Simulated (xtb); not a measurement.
Input for xtb:
```
$ xtb mol.xyz --gfn 1 --chrg 1 --opt --json

# file mol.xyz
5

F      2.31098886    -0.24274197    -0.01377098
B      1.13013454    -0.13315242    -0.04277601
B     -0.63391717     0.02764287    -0.06635299
F     -1.03233281     1.24188933     0.13191528
F     -1.44888283    -1.01480322    -0.17762008
```

What does this run give for the HOMO-LUMO gap, total energy at the end of the optimisation?


```yaml
HOMO-LUMO gap: 4.27 eV
total_energy_at_the_end_of_the_optimisation: -17.792448 Ha
```
